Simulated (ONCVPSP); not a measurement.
## Varying the ONCV potential for neptunium

Base potential:

Np (Z = 93), optimised norm-conserving Vanderbilt (ONCV), made with ONCVPSP 4.0.1 (LDA (Perdew-Zunger), non-relativistic). Core [Xe] 4f14 5d10, reference 5f4 6s2 6p6 6d2 7s1. Waves: 6s+7s: rc 3.10 bohr, ncon 3, nbas 6, qcut 4.6 1/bohr, 2 projectors; 6p: rc 3.20 bohr, ncon 4, nbas 7, qcut 5.2 1/bohr, 2 projectors, debl 3.3 Ha; 6d: rc 3.65 bohr, ncon 4, nbas 9, qcut 4.3 1/bohr, 2 projectors, debl 2.7 Ha; 5f: rc 1.10 bohr, ncon 4, nbas 7, qcut 9.6 1/bohr, 2 projectors, debl 0.4 Ha. Local part: polynomial inside 1.00 bohr (lpopt 5, dvloc0 0 Ha). Core correction: none.

All-electron outer shells of the reference configuration (LDA (Perdew-Zunger), non-relativistic, ld1.x):

```tsv
shell	level (eV)	outermost node (bohr)	outermost maximum (bohr)
5d	-108.78	0.42	0.78
6s	-35.23	0.87	1.52
6p	-21.21	0.91	1.66
5f	-9.41	0.42	0.97
7s	-2.99	1.99	4.08
6d	-2.70	1.04	2.29
```

Cutoffs, loose and tight: the cutoffs (Ha) at which the residual kinetic energy of the hardest occupied pseudo-wave falls to 1 and 0.1 mHa per electron. They do not see the model core or the augmentation charge, which bear on the density cutoff. Test errors are all-electron minus pseudo excitation energies from the reference, over the configurations 5f4 6s2 6p6 6d1 7s2; 5f4 6s2 6p6 6d1 7s1; 5f4 6s2 6p6 6d1 7s0; 5f4 6s2 6p6 6d0 7s2. A dash means not determined; rows that change the core or the reference have their own tests.

A true bound ghost makes a file unfit for plane-wave use even where its test errors are small: the radial tests pick states by their node count and pass the ghost by.

| change | outcome | cutoff, loose | cutoff, tight | bound ghosts | GHOST(+) flags above zero | largest test error (meV) |
| --- | --- | --- | --- | --- | --- | --- |
| base | generated | 145 Ha | 170 Ha | s, p | s, d, f | -14 |
| d: rc 3.18 | generated | 145 Ha | 170 Ha | s, p | s, d, f | -19 |
| p: rc 4.02 | generated, projector energies reset by the program | 145 Ha | 170 Ha | s, p | s, d, f | -16 |
| p: nbas 8 | generated | 145 Ha | 170 Ha | s, p | s, d, f | -14 |
| all radii scaled by about 0.81 (s 2.52, p 2.60, d 2.96, f 0.90 bohr); local potential polynomial inside 0.82 bohr (lpopt 5, dvloc0 0 Ha) | generated | 230 Ha | 264 Ha | s, p, d, f | p | -17 |
| reference 5f4 6s2 6p6 6d1 7s1 | generated, projector energies reset by the program | 145 Ha | 170 Ha | s, p | s, d, f | +4.5 |
| local potential polynomial inside 1.10 bohr (lpopt 2, dvloc0 1 Ha) | generated | 145 Ha | 170 Ha | s | p, f | -16 |

Time and hardware: 7 timed runs behind this took 6.8 to 7.3 s of wall time each (median 7.1 s), on one thread (processor not recorded).
